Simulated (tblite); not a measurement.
C5H4N3 (doublet state).
Atom-mapped SMILES: `[N:1]#[C:2]/[CH:3]=[C:4](\[C:5]#[N:6])[CH:7][NH2:8]` (hydrogens: H9 on C3; H10 on C7; H11, H12 on N8)

Cartesian coordinates in Å at the GFN2-xTB level; atoms count from 1:
```xyz
12
C5H4N3 angstrom
N      3.529   -0.429    0.240
C      2.380   -0.520    0.169
C      1.009   -0.669    0.090
C      0.135    0.421   -0.033
C      0.692    1.724   -0.091
N      1.124    2.784   -0.139
C     -1.247    0.348   -0.101
N     -1.965   -0.793   -0.067
H      0.632   -1.681    0.130
H     -1.815    1.262   -0.198
H     -1.507   -1.680    0.051
H     -2.967   -0.769   -0.076
```

Computed with GFN2-xTB (tblite): harmonic, unscaled wavenumbers at the GFN2-xTB geometry, gas phase. This tight-binding method is rough: wavenumbers can miss measured ones by several per cent, in bad cases by 10 to 20. One conformer, not necessarily the lowest. Open shells enter through the occupations alone, without spin polarisation, and single modes of such species can be off by tens of per cent.

Harmonic wavenumbers (cm⁻¹): 96.0, 97.5, 118.1, 155.2, 165.0, 256.5, 289.2, 421.5, 442.6, 469.7, 520.3, 576.3, 607.7, 659.6, 803.6, 806.2, 1009.4, 1099.5, 1228.3, 1249.2, 1291.5, 1406.1, 1442.3, 1576.1, 2284.5, 2380.1, 3059.4, 3090.0, 3484.3, 3553.3.

A = 3070, B = 1558, C = 1033 MHz; mass 106.041 u (most abundant isotopes); point group Cs, symmetry number 1; spin multiplicity 2.

Q: What is the zero-point energy?

A: Half the sum of the wavenumbers: 17320 cm⁻¹ = 207.19 kJ/mol.

Q: What is S at 350 K and 1 bar for an ideal gas of classical rigid rotors and harmonic oscillators?

A: Translation 170.35, rotation 121.52, vibration 115.34, spin (R ln 2) 5.76: S = 413.0 J/(mol K).

Q: And Cp and H(350 K) − H(0)?

A: Cp = 146.21 J/(mol K), of which vibrations give 112.95 (their classical limit is 30 R = 249.4); H(350 K) − H(0) = 33.19 kJ/mol without the zero-point energy, 21.55 from vibrations.

Q: Which modes carry the vibrational entropy at 350 K?

A: 96.0 cm⁻¹: 16.10; 97.5 cm⁻¹: 15.97; 118.1 cm⁻¹: 14.40; 155.2 cm⁻¹: 12.19; 165.0 cm⁻¹: 11.70; 256.5 cm⁻¹: 8.25 J/(mol K); the other 24 give 36.72 together.

Q: How do the functions run with temperature in this model?

A: 
```tsv
T (K)	S (J/(mol K))	Cp (J/(mol K))	H − H(0) (kJ/mol)	G − H(0) (kJ/mol)	ln q(vib)
50	239.3	49.8	1.91	-10.06	0.18
100	281.3	72.5	5.00	-23.13	1.03
298.15	390.5	134.1	25.91	-90.52	5.36
373.15	422.5	151.2	36.63	-121.03	6.95
500	470.1	174.3	57.34	-177.71	9.52
750	547.1	205.3	105.10	-305.26	14.11
1000	609.2	225.4	159.10	-450.05	18.13
```

q(vib) and H(0) count from the zero-point level.

Q: Blend soft modes into free rotors: weight 1/[1 + (100 cm⁻¹/ν̃)⁴] for the oscillator and the rest for a rotor with moment μB/(μ + B), μ = h/(8π²ν), B = 10⁻⁴⁴ kg m². What vibrational entropy results?

A: 110.69 J/(mol K) in place of 115.34, which changes −T·S at 350 K by +1.63 kJ/mol.

Hindered rotation and anharmonicity are outside this model. Other conformers, if any are populated, would add a mixing term that is left out.

Time: 0.22 s wall. Hardware: Arm Neoverse V2, one thread, on a shared host. This covers the Hessian and the dipole derivatives.
